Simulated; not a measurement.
Question: Fm27+, configuration [Xe] 4f14 5d5 (the NIST ground configuration). Calculated with a radial shooting solver on a logarithmic mesh with Libxc functionals: scalar-relativistic Kohn-Sham, SCAN, spin-polarised, spherical densities, finite nucleus; open shells are filled with parallel spins first (spin-orbit coupling, left out, can overturn this in heavy ions); meta-GGA in the generalised Kohn-Sham scheme; Fermi nuclear charge, rms radius 5.89 fm (estimated from 0.836 A^(1/3) + 0.57 fm). Some entries of the table are withheld. Estimate them.

| orbital | occ. | eigenvalue (hartree) | r(max) (bohr) |
|---|---|---|---|
| 1s up | 1 | -5271.344 | 0.006917 |
| 1s down | 1 | -5271.340 | 0.006917 |
| 2s up | 1 | -1041.915 | 0.04222 |
| 2s down | 1 | -1041.868 | 0.04222 |
| 2p up | 3 | -842.6467 | 0.03707 |
| 2p down | 3 | -842.5975 | 0.03707 |
| 3s up | 1 | -290.3273 | 0.1202 |
| 3s down | 1 | -290.3040 | 0.1202 |
| 3p up | 3 | -235.8571 | 0.1251 |
| 3p down | 3 | -235.8274 | 0.1251 |
| 3d up | 5 | -194.4987 | 0.1029 |
| 3d down | 5 | -194.4495 | 0.1029 |
| 4s up | 1 | -96.75129 | 0.2662 |
| 4s down | 1 | -96.67117 | 0.2664 |
| 4p up | 3 | -78.86433 | 0.2881 |
| 4p down | 3 | -78.79423 | 0.2883 |
| 4d up | 5 | -62.96677 | 0.2902 |
| 4d down | 5 | -62.88025 | 0.2904 |
| 4f up | 7 | -47.03648 | 0.2476 |
| 4f down | 7 | -46.94475 | 0.2476 |
| 5s up | 1 | -41.01034 | (1) |
| 5s down | 1 | -40.62278 | (2) |
| 5p up | 3 | (3) | 0.5898 |
| 5p down | 3 | (4) | 0.5889 |
| 5d up | 5 | -28.74589 | 0.6371 |

Answer: 
(1) 5s up r(max) (bohr): 0.5343
(2) 5s down r(max) (bohr): 0.5322
(3) 5p up eigenvalue (hartree): -34.83660
(4) 5p down eigenvalue (hartree): -34.41577

Timing: the run behind this needed 0.29 s of wall time on one thread (processor not recorded).
